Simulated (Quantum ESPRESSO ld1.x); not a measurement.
ld1.x (Quantum ESPRESSO 7.5) input

```
 &input
    atom='Am',
    iswitch=1,
    rel=2,
    dft='PBE',
    config='[Rn] 5f7',
    rel_dist='average',
    verbosity='high',
    lsmall=.true.,
    prefix='ld1',
    max_out_wfc=37,
    file_charge='ld1.rho',
 /
```

Command: `OMP_NUM_THREADS=1 ld1.x < ld1.in > ld1.out`

It prints (banner and zero overlaps left out):

```
     Program LD1 v.7.5 starts

     --------------------------- All-electron run ----------------------------

     dirac relativistic calculation

     atomic number is 95.00
     dft =PBE   lsd =0 sic =0 latt =0  beta=0.20 tr2=1.0E-14
     Exchange-correlation= PBE
                           (   1   4   3   4   0   0   0)
     mesh =2145 r(mesh) =  99.29777 a.u. xmin = -8.00 dx = 0.00800
     1 Ry =  13.60569312 eV, c = 137.03599908

     n l j   nl                  e(Ry)          e(Ha)          e(eV)
     Spin orbit split results
     1 0 0.5 1S 1( 2.00)   -9213.069147116   -4606.534573558-125350.1915366
     2 0 0.5 2S 1( 2.00)   -1742.449882950    -871.224941475 -23707.2383896
     2 1 0.5 2P 1( 2.00)   -1681.262882197    -840.631441099 -22874.7468343
     2 1 1.5 2P 1( 4.00)   -1350.587791280    -675.293895640 -18375.6830238
     3 0 0.5 3S 1( 2.00)    -444.995551395    -222.497775698  -6054.4729134
     3 1 0.5 3P 1( 2.00)    -417.310631999    -208.655316000  -5677.8003959
     3 1 1.5 3P 1( 4.00)    -340.463213967    -170.231606983  -4632.2380089
     4 0 0.5 4S 1( 2.00)    -116.155511981     -58.077755990  -1580.3762506
     4 1 0.5 4P 1( 2.00)    -103.587152879     -51.793576440  -1409.3750136
     4 1 1.5 4P 1( 4.00)     -83.227709931     -41.613854966  -1132.3706807
     3 2 1.5 3D 1( 4.00)    -297.447897617    -148.723948809  -4046.9848151
     3 2 2.5 3D 1( 6.00)    -282.160012682    -141.080006341  -3838.9825441
     5 0 0.5 5S 1( 2.00)     -26.815139649     -13.407569824   -364.8385611
     5 1 0.5 5P 1( 2.00)     -21.826275910     -10.913137955   -296.9616120
     5 1 1.5 5P 1( 4.00)     -16.823906349      -8.411953174   -228.9009069
     4 2 1.5 4D 1( 4.00)     -63.470542534     -31.735271267   -863.5607241
     4 2 2.5 4D 1( 6.00)     -59.770479637     -29.885239818   -813.2188038
     6 0 0.5 6S 1( 2.00)      -4.716787421      -2.358393710    -64.1751622
     5 2 1.5 5D 1( 4.00)      -9.564429634      -4.782214817   -130.1306945
     5 2 2.5 5D 1( 6.00)      -8.820882714      -4.410441357   -120.0142233
     4 3 2.5 4F 1( 6.00)     -33.766373956     -16.883186978   -459.4149219
     4 3 3.5 4F 1( 8.00)     -32.775610207     -16.387805103   -445.9348944
     6 1 0.5 6P 1( 2.00)      -3.275987165      -1.637993583    -44.5720760
     6 1 1.5 6P 1( 4.00)      -2.492120332      -1.246060166    -33.9070245
     5 3 2.5 5F 1( 3.00)      -1.217403899      -0.608701949    -16.5636239
     5 3 3.5 5F 1( 4.00)      -1.131289371      -0.565644686    -15.3919760
     Averaged results
     1 0     1S 1( 2.00)   -9213.069147116   -4606.534573558-125350.1915366
     2 0     2S 1( 2.00)   -1742.449882950    -871.224941475 -23707.2383896
     2 1     2P 1( 6.00)   -1460.812821586    -730.406410793 -19875.3709606
     3 0     3S 1( 2.00)    -444.995551395    -222.497775698  -6054.4729134
     3 1     3P 1( 6.00)    -366.079019978    -183.039509989  -4980.7588046
     4 0     4S 1( 2.00)    -116.155511981     -58.077755990  -1580.3762506
     4 1     4P 1( 6.00)     -90.014190914     -45.007095457  -1224.7054583
     3 2     3D 1(10.00)    -288.275166656    -144.137583328  -3922.1834525
     5 0     5S 1( 2.00)     -26.815139649     -13.407569824   -364.8385611
     5 1     5P 1( 6.00)     -18.491362869      -9.245681435   -251.5878086
     4 2     4D 1(10.00)     -61.250504796     -30.625252398   -833.3555719
     6 0     6S 1( 2.00)      -4.716787421      -2.358393710    -64.1751622
     5 2     5D 1(10.00)      -9.118301482      -4.559150741   -124.0608118
     4 3     4F 1(14.00)     -33.200223242     -16.600111621   -451.7120490
     6 1     6P 1( 6.00)      -2.753409276      -1.376704638    -37.4620417
     5 3     5F 1( 7.00)      -1.168195597      -0.584097799    -15.8941108

     final scf error:  8.5E-15 reached in  38 iterations

     Etot =  -61040.498588 Ry,  -30520.249294 Ha, -830498.291868 eV

     Ekin =   76357.998199 Ry,   38178.999099 Ha, 1038903.490981 eV
     Encl = -158951.881839 Ry,  -79475.940920 Ha,-2162650.525630 eV
     Eh   =   22569.937133 Ry,   11284.968566 Ha,  307079.638433 eV
     Exc  =   -1016.552081 Ry,    -508.276040 Ha,  -13830.895652 eV

     normalization and overlap integrals

     s(1S/1S) =  1.000000  <r> =   0.0130  <r2> =    0.0002  r(max) =   0.0076
     LC norm =  0.86219393 + SC norm =  0.13780607 =  1.00000000
     s(2S/2S) =  1.000000  <r> =   0.0537  <r2> =    0.0035  r(max) =   0.0459
     LC norm =  0.96732791 + SC norm =  0.03267209 =  1.00000000
     s(2P/2P) =  1.000000  <r> =   0.0433  <r2> =    0.0024  r(max) =   0.0333
     LC norm =  0.96721913 + SC norm =  0.03278087 =  1.00000000
     s(2P/2P) =  1.000000  <r> =   0.0540  <r2> =    0.0036  r(max) =   0.0420
     LC norm =  0.97267887 + SC norm =  0.02732113 =  1.00000000
     s(3S/3S) =  1.000000  <r> =   0.1401  <r2> =    0.0226  r(max) =   0.1308
     LC norm =  0.98873639 + SC norm =  0.01126361 =  1.00000000
     s(3P/3P) =  1.000000  <r> =   0.1314  <r2> =    0.0203  r(max) =   0.1208
     LC norm =  0.98878909 + SC norm =  0.01121091 =  1.00000000
     s(3P/3P) =  1.000000  <r> =   0.1505  <r2> =    0.0264  r(max) =   0.1395
     LC norm =  0.99039817 + SC norm =  0.00960183 =  1.00000000
     s(4S/4S) =  1.000000  <r> =   0.3036  <r2> =    0.1042  r(max) =   0.2888
     LC norm =  0.99586265 + SC norm =  0.00413735 =  1.00000000
     s(4P/4P) =  1.000000  <r> =   0.3015  <r2> =    0.1036  r(max) =   0.2865
     LC norm =  0.99596890 + SC norm =  0.00403110 =  1.00000000
     s(4P/4P) =  1.000000  <r> =   0.3388  <r2> =    0.1304  r(max) =   0.3205
     LC norm =  0.99658708 + SC norm =  0.00341292 =  1.00000000
     s(3D/3D) =  1.000000  <r> =   0.1295  <r2> =    0.0197  r(max) =   0.1071
     LC norm =  0.99050420 + SC norm =  0.00949580 =  1.00000000
     s(3D/3D) =  1.000000  <r> =   0.1351  <r2> =    0.0213  r(max) =   0.1115
     LC norm =  0.99089753 + SC norm =  0.00910247 =  1.00000000
     s(5S/5S) =  1.000000  <r> =   0.6265  <r2> =    0.4390  r(max) =   0.5982
     LC norm =  0.99862797 + SC norm =  0.00137203 =  1.00000000
     s(5P/5P) =  1.000000  <r> =   0.6495  <r2> =    0.4739  r(max) =   0.6127
     LC norm =  0.99872798 + SC norm =  0.00127202 =  1.00000000
     s(5P/5P) =  1.000000  <r> =   0.7293  <r2> =    0.5971  r(max) =   0.6853
     LC norm =  0.99894875 + SC norm =  0.00105125 =  1.00000000
     s(4D/4D) =  1.000000  <r> =   0.3342  <r2> =    0.1287  r(max) =   0.3079
     LC norm =  0.99680005 + SC norm =  0.00319995 =  1.00000000
     s(4D/4D) =  1.000000  <r> =   0.3451  <r2> =    0.1370  r(max) =   0.3179
     LC norm =  0.99694684 + SC norm =  0.00305316 =  1.00000000
     s(6S/6S) =  1.000000  <r> =   1.3884  <r2> =    2.1547  r(max) =   1.2689
     LC norm =  0.99967155 + SC norm =  0.00032845 =  1.00000000
     s(5D/5D) =  1.000000  <r> =   0.8094  <r2> =    0.7443  r(max) =   0.7365
     LC norm =  0.99915168 + SC norm =  0.00084832 =  1.00000000
     s(5D/5D) =  1.000000  <r> =   0.8374  <r2> =    0.7969  r(max) =   0.7604
     LC norm =  0.99920045 + SC norm =  0.00079955 =  1.00000000
     s(4F/4F) =  1.000000  <r> =   0.3313  <r2> =    0.1282  r(max) =   0.2688
     LC norm =  0.99728858 + SC norm =  0.00271142 =  1.00000000
     s(4F/4F) =  1.000000  <r> =   0.3367  <r2> =    0.1322  r(max) =   0.2731
     LC norm =  0.99734891 + SC norm =  0.00265109 =  1.00000000
     s(6P/6P) =  1.000000  <r> =   1.5535  <r2> =    2.7146  r(max) =   1.3856
     LC norm =  0.99974017 + SC norm =  0.00025983 =  1.00000000
     s(6P/6P) =  1.000000  <r> =   1.8042  <r2> =    3.6648  r(max) =   1.5874
     LC norm =  0.99980887 + SC norm =  0.00019113 =  1.00000000
     s(5F/5F) =  1.000000  <r> =   1.3052  <r2> =    2.1186  r(max) =   0.9513
     LC norm =  0.99962949 + SC norm =  0.00037051 =  1.00000000
     s(5F/5F) =  1.000000  <r> =   1.3516  <r2> =    2.2855  r(max) =   0.9667
     LC norm =  0.99964961 + SC norm =  0.00035039 =  1.00000000

     LC charge = 92.18752069 + SC charge =  0.81247931 = 93.00000000

     ------------------------ End of All-electron run ------------------------
```

Run on one thread of a shared host, so times are rough (Intel(R) Xeon(R) Processor @ 2.60GHz): 0.99 s of CPU time, 1 s wall, 38 iterations on 2145 mesh points.
